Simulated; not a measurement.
Values are calculated unless marked as measured or tabulated.
All-electron atom: Lv in [Rn] 5f14 6d9 7s1 7p6 (a chosen configuration; the ground configuration is not known). Level of theory: scalar-relativistic Kohn-Sham, PBEsol, spin-polarised, spherical densities, point nucleus; open shells are filled with parallel spins first (spin-orbit coupling, left out, can overturn this in heavy ions) (a radial shooting solver on a logarithmic mesh with Libxc functionals). Some entries of the table are withheld. Estimate them.

orbital,occ.,eigenvalue (eV),<1/r> (bohr^-1)
1s up,1,-214581.5,215.7
1s down,1,-214581.5,215.7
2s up,1,-44561.62,50.52
2s down,1,-44561.54,50.52
2p up,3,-32105.03,32.96
2p down,3,-32104.95,32.96
3s up,1,-12047.79,17.59
3s down,1,-12047.74,17.59
3p up,3,-8752.415,12.92
3p down,3,-8752.367,12.92
3d up,5,-6988.865,11.53
3d down,5,-6988.801,11.53
4s up,1,-3517.369,7.603
4s down,1,-3517.291,7.603
4p up,3,-2457.364,5.900
4p down,3,-2457.289,5.900
4d up,5,-1787.816,5.253
4d down,5,-1787.730,5.253
4f up,7,-1185.116,4.880
4f down,7,-1185.034,4.880
5s up,1,-959.2113,3.601
5s down,1,-959.0598,3.601
5p up,3,-603.9674,2.844
5p down,3,-603.8203,2.844
5d up,5,-356.4709,2.435
5d down,5,-356.3085,2.435
6s up,1,-201.5750,1.672
6s down,1,-201.1546,1.674
5f up,7,-132.5874,2.020
5f down,7,-132.3576,2.021
6p up,3,-100.9952,1.268
6p down,3,-100.2312,1.272
6d up,5,-32.0841,0.9413
6d down,4,-30.9789,0.9437
7s up,1,-26.1117,0.6940
7s down,0,-24.9831,0.6886
7p up,3,(1),0.4545
7p down,3,(2),0.4422

Answer. 
(1) 7p up eigenvalue (eV): -7.0775
(2) 7p down eigenvalue (eV): -6.5941

The run behind this took 0.46 s of wall time on one thread (processor not recorded).
